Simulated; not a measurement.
Energy difference R1 + R2 → P1, each structure at its B3LYP-D3(BJ)/def2-TZVP stationary point, reached from a drawn start (curvature not checked).
P1, H6OSi (SMILES O.[SiH4]) (charge 0, multiplicity 1):
```xyz
8

Si    -0.5357    -0.8562    -0.6901
H      0.9369    -0.8239    -0.8373
H     -1.0744    -1.8141    -1.6886
H     -1.1056     0.4782    -0.9788
H     -0.9163    -1.3124     0.6612
O      0.6279     1.2174     1.3436
H      1.5775     1.0606     1.3097
H      0.4895     2.0503     0.8803
```
R1: SiH4 (SMILES [SiH4]), charge 0, multiplicity 1.
R2, H2O (SMILES O) (charge 0, multiplicity 1):
```xyz
3

O      0.000     0.000     0.390
H      0.000     0.765    -0.195
H      0.000    -0.765    -0.195
```

P less R. No zero-point or thermal terms. One arrangement of each flexible species, with no search for the lowest. No counterpoise correction.

Cores are frozen in the correlated methods. CBS: X⁻³ extrapolation of the correlation energy, Hartree–Fock from the larger set.

Programs: an electronic-structure code. All values are computed, each at the level named.

Problem. What is the computed reaction energy (B3LYP/def2-TZVPPD)?

Solution. -0.2 kcal/mol

Problem. What is the computed reaction energy (HF/aug-cc-pV(Q+d)Z)?

Solution. 0.1 kcal/mol

Problem. Give the reaction energy at the level CCSD(T)/CBS(aug-cc-pV(T+d)Z, aug-cc-pV(Q+d)Z).

Solution. -1.6 kcal/mol
